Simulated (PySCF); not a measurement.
C₅H₁₂O₂Si.
SMILES with atom numbers: `[CH3:1][O:2][CH2:3][C@H:4]1[CH2:5][CH2:6][SiH2:7][O:8]1`

Probes without a nucleus sit at each ring's centroid and 1 Å off its mean plane on both sides; NICS is minus the shielding there, NICSzz its component along the normal. Level: GIAO PBE0/pcSseg-1 (PySCF, non-relativistic, gas phase) on the GFN2-xTB geometry, one conformer.

Ring bond lengths (Å), with Mayer bond orders in brackets: C4–C5 1.531 (1.00), C5–C6 1.528 (1.02), C6–Si7 1.906 (0.91), Si7–O8 1.635 (0.98), O8–C4 1.410 (0.86).

Question: Give the NICS values of each ring in ppm.

Answer: 
```json
{"ring": "C4–C5–C6–Si7–O8", "type": "5-membered ring with O and Si; formal bonds all single", "NICS(0)": "-6.1", "NICS(1), two faces": "-3.8 / -3.0", "NICS(1)zz, two faces": "-3.8 / -3.7", "rms pucker (Å)": "0.16", "centre to ring atoms, mean (Å)": "1.34"}
```

Question: What can be read from them?

Answer: 
- C4–C5–C6–Si7–O8: mean NICS(1)zz -3.7 ppm, shielded. C4, C5, C6, Si7 have four or more neighbours, so the value isn't read as a sign of a π ring current.

Question: What field does 1 T along the ring normal induce along that normal at the second NICS(1) probe listed for ring C4–C5–C6–Si7–O8, 1 Å off the ring?

Answer: NICSzz × B0 = -3.7 ppm × 1 T = -4 μT, against the applied field.

Question: List the ring angles and the Hirshfeld charges of the ring atoms.

Answer: 
- C4–C5–C6–Si7–O8: C4 109.1° (+0.043 e), C5 107.3° (-0.077 e), C6 101.1° (-0.166 e), Si7 94.7° (+0.405 e), O8 114.8° (-0.234 e); sum 527.0° against 540° for a flat convex ring.

Hardware: Arm Neoverse N1, one thread, no GPU, on a shared host. Cost: 62 s wall, 0.84 GiB resident at most. This is the whole shielding run at PBE0/pcSseg-1, SCF included.
